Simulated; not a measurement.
Reactions of `[CH3][Ti]([Cl])([Cl])[Cl]`.

Program: an electronic-structure code. Geometries: PBE0-D4/def2-TZVP. ΔE: electronic, gas phase. CBS: MP2 limit from def2 TZ/QZ plus the TZ coupled-cluster correction, frozen cores. This one scheme is used for every species. DFT in def2-TZVPP. B3LYP here is the variant with VWN-RPA as its local correlation; programs differ in this. For Br, Se, Ti outer-core shells are correlated without core-valence functions, which leaves a few kJ/mol of doubt a bond. Scalar relativity is left out up to krypton. Each species was taken in one conformer, which may not be the lowest.

```
                                                                           reaction  CCSD(T)/CBS(def2) (kcal/mol)
               `[CH3][Ti]([Cl])([Cl])[Cl]` + HBr → `[Cl][Ti]([Cl])([Cl])[Br]` + CH₄                         -41.0
              `[CH3][Ti]([Cl])([Cl])[Cl]` + NH₃ → `[NH2][Ti]([Cl])([Cl])[Cl]` + CH₄                         -23.4
               `[CH3][Ti]([Cl])([Cl])[Cl]` + HCl → `[Cl][Ti]([Cl])([Cl])[Cl]` + CH₄                             ?
         `[CH3][Ti]([Cl])([Cl])[Cl]` + `C[SeH]` → `C[Se][Ti]([Cl])([Cl])[Cl]` + CH₄                         -32.6
                `[CH3][Ti]([Cl])([Cl])[Cl]` + H–F → `[F][Ti]([Cl])([Cl])[Cl]` + CH₄                             ?
`[CH3][Ti]([Cl])([Cl])[Cl]` + `C[Se]B(O)O` → `C[Se][Ti]([Cl])([Cl])[Cl]` + `CB(O)O`                         -16.6
               `[CH3][Ti]([Cl])([Cl])[Cl]` + H₂O → `[OH][Ti]([Cl])([Cl])[Cl]` + CH₄                         -34.4
```

Question: Fill in the missing values. (An estimate is asked.)

Answer: The calculation gave: `[CH3][Ti]([Cl])([Cl])[Cl]` + HCl → `[Cl][Ti]([Cl])([Cl])[Cl]` + CH₄: -39.7 kcal/mol; `[CH3][Ti]([Cl])([Cl])[Cl]` + H–F → `[F][Ti]([Cl])([Cl])[Cl]` + CH₄: -41.3 kcal/mol.

Largest T1 diagnostic: 0.025, for `[Cl][Ti]([Cl])([Cl])[Cl]`.

Wall times of runs on species here (2 to 10 atoms): PBE0-D4/def2-TZVPP single point (16 runs), 0.15 to 12 s each on 2 to 4 threads, plus one NVIDIA H100 GPU for one of the runs; PBE0-D4/def2-TZVP vibrational analysis (15 runs), 0.8 s to 3.3 min each on 2 to 4 threads, plus one NVIDIA H100 GPU for one of the runs. They ran on various AMD EPYC, Arm Neoverse and Intel Xeon processors (where recorded). Some hosts and some GPUs were shared, and the program was a development build.
